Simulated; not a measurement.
Fractional charge and spin in the 7s shell of protactinium: the spin-up occupation runs from 0 to 1 and the spin-down occupation from 0 to 1; the fullest corner is Pa, [Rn] 5f(up 1, down 1) 6d(up 0.5, down 0.5) 7s(up 1, down 1). Calculated with a radial shooting solver on a logarithmic mesh with Libxc functionals: scalar-relativistic Kohn-Sham, PBEsol, spin-polarised, spherical densities, point nucleus. Energy (eV) minus the two flat planes that join the four corners (they meet along the diagonal where the two added fractions sum to one electron); zero is where a piecewise linear energy would lie.

down \ up       0    0.25     0.5    0.75       1
0           0.000  -0.473  -0.631  -0.473   0.000
0.25       -0.473  -0.576  -0.371   0.143  -0.427
0.5        -0.631  -0.371   0.191  -0.338  -0.567
0.75       -0.473   0.143  -0.338  -0.526  -0.423
1           0.000  -0.427  -0.567  -0.423   0.000

Corners above the fullest one (they belong to Pa+ and the next ion): (up 1, down 0) 6.437 eV, (up 0, down 1) 6.437 eV, (up 0, down 0) 18.441 eV. With half an added electron in each spin the energy lies 0.191 eV from the planes, and with half an added electron in spin up alone -0.631 eV. The planes are only a guide here: the flat-plane condition holds for ground states with one frontier orbital, while this shell lies below other occupied shells, so the corners above the fullest one are inner-hole states and not the ground states of those ions.

Timing: 15 timed runs behind this took 0.43 to 0.47 s of wall time each (median 0.45 s), on one thread (processor not recorded).
